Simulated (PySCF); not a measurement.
# Computed spin Hamiltonian

Compound: C6H13Si (doublet state).
SMILES with atom numbers: `[CH3:1][C:2]1[CH2:3][CH2:4][Si@H:5]([CH3:6])[CH2:7]1` (hydrogens: H8, H9, H10 on C1; H11, H12 on C3; H13, H14 on C4; H15 on Si5; H16, H17, H18 on C6; H19, H20 on C7)

Structure used (GFN2-xTB), in Å, numbered top down from 1:
```
atom  x, y, z in Å
C1    -2.5622   -0.6751    0.1948
C2    -1.2715   -0.3458   -0.4591
C3    -0.8888    1.0718   -0.7067
C4     0.1964    1.4641    0.3295
Si5    1.1481   -0.1565    0.6752
C6     2.9090   -0.1725   -0.0348
C7    -0.0989   -1.2352   -0.3329
H8    -2.5532   -0.4111    1.2612
H9    -2.7750   -1.7409    0.1242
H10   -3.3810   -0.1221   -0.2660
H11   -1.7489    1.7411   -0.6545
H12   -0.4496    1.1686   -1.7062
H13    0.8055    2.2891   -0.0382
H14   -0.2942    1.8163    1.2371
H15    1.1454   -0.5207    2.0998
H16    2.9198    0.0996   -1.0862
H17    3.5450    0.5293    0.4949
H18    3.3580   -1.1559    0.0579
H19    0.3457   -1.4425   -1.3112
H20   -0.3548   -2.1910    0.1180
```

The hyperfine couplings belong to this conformer and change with its torsions.

Theory: PySCF 2.14.0, UKS B3LYP, pcH-1 on C H Si, non-relativistic, mean-field spin-orbit, GIAO. Geometry: GFN2-xTB, one conformer, isolated molecule. Couplings are sensitive to structure, and on GFN2-xTB geometries they can be far from those on DFT ones. The SCF solution wasn't tested for stability.

```
g1, g2, g3                      : 2.00187, 2.00263, 2.00311
g_iso                           : 2.00254
Form of g                       : rhombic: the two nearest values differ by 39 % of g3 − g1
⟨S²⟩                            : 0.7540 (exact 0.7500)
HOMO–LUMO gap, α and β orbitals : 5.37, 6.79 eV
```

Isotropic coupling and dipolar principal values T1 to T3, in MHz; ρ(0) is the spin density at the nucleus:

```csv
atom,isotope,a_iso,of which spin–orbit,T1,T2,T3,Mulliken spin population,ρ(0) (bohr⁻³)
C1,13C,-27.2,0.0,-1.9,-0.7,2.6,-0.08,-0.0242
C2,13C,128.8,-0.1,-77.4,-77.0,154.4,0.93,0.1147
C3,13C,-20.8,0.0,-1.7,-1.1,2.8,-0.07,-0.0185
C4,13C,55.6,0.0,-3.9,-3.4,7.3,0.04,0.0495
Si5,29Si,-87.5,0.1,-15.2,7.1,8.0,0.07,0.0986
C6,13C,2.7,0.0,-0.9,-0.8,1.7,0.01,0.0024
C7,13C,-28.5,0.0,-2.4,-0.7,3.1,-0.07,-0.0254
H8,1H,142.0,0.0,-4.6,-3.0,7.6,0.07,0.0318
H9,1H,25.4,0.0,-4.8,-4.1,9.0,0.01,0.0057
H10,1H,41.2,0.0,-4.9,-4.4,9.3,0.01,0.0092
H11,1H,2.9,0.0,-4.9,-3.6,8.5,0.00,0.0007
H12,1H,76.7,0.0,-5.3,-4.4,9.6,0.03,0.0172
H13,1H,6.0,0.0,-2.9,-1.5,4.3,0.01,0.0013
H14,1H,-4.1,0.0,-3.3,-2.2,5.5,0.00,-0.0009
H15,1H,0.0,0.0,-1.7,-1.4,3.1,0.00,0.0000
H16,1H,-0.5,0.0,-1.2,-0.6,1.9,0.00,-0.0001
H17,1H,4.3,0.0,-1.0,-0.3,1.3,0.00,0.0010
H18,1H,-0.1,0.0,-1.1,-0.7,1.8,0.00,0.0000
H19,1H,106.0,0.0,-5.0,-4.3,9.3,0.04,0.0237
H20,1H,3.1,0.0,-4.4,-3.3,7.7,0.00,0.0007
```

The Mulliken spin populations are largest on C2 (+0.93), C1 (-0.08), C7 (-0.07) and H8 (+0.07). No atom but C2 exceeds +0.15. The angles at C2 add up to 354.4°, so it is nearly planar.

Under fast tumbling the dipolar parts average out, and these isotropic splittings remain (the largest six): 1 × 1H (H19, I = 1/2, 2 lines) with 3.78 mT, 1 × 1H (H12, I = 1/2, 2 lines) with 2.74 mT, 3 × 1H (H8/H9/H10, I = 1/2, 4 lines) with 2.48 mT, 1 × 1H (H13, I = 1/2, 2 lines) with 0.21 mT, 1 × 1H (H14, I = 1/2, 2 lines) with 0.15 mT and 1 × 1H (H20, I = 1/2, 2 lines) with 0.11 mT.

Nuclei that the bonding pattern makes equivalent are averaged, as if the motion that swaps them (rotation, inversion, ring flip) were fast. The three 1H nuclei of mean +69.5 MHz run from 25.4 to 142.0 MHz in the frozen geometry.

The 13C coupling of C2 (128.8 MHz) shows only in satellite lines or after enrichment, since that isotope makes up about 1.07 % of natural carbon.

The 29Si coupling of Si5 (-87.5 MHz) shows only in satellite lines or after enrichment, since that isotope makes up about 4.7 % of natural silicon.

Examples of negative spin density at the nucleus (bohr⁻³): C7 (-0.0254), C1 (-0.0242) and C3 (-0.0185).

Hardware: one thread, Arm Neoverse V2 (aarch64), shared host with 96 logical CPUs at a one-minute load of 14. Cost: 87 s (grids of density and orbitals included), 0.97 GiB resident at most.
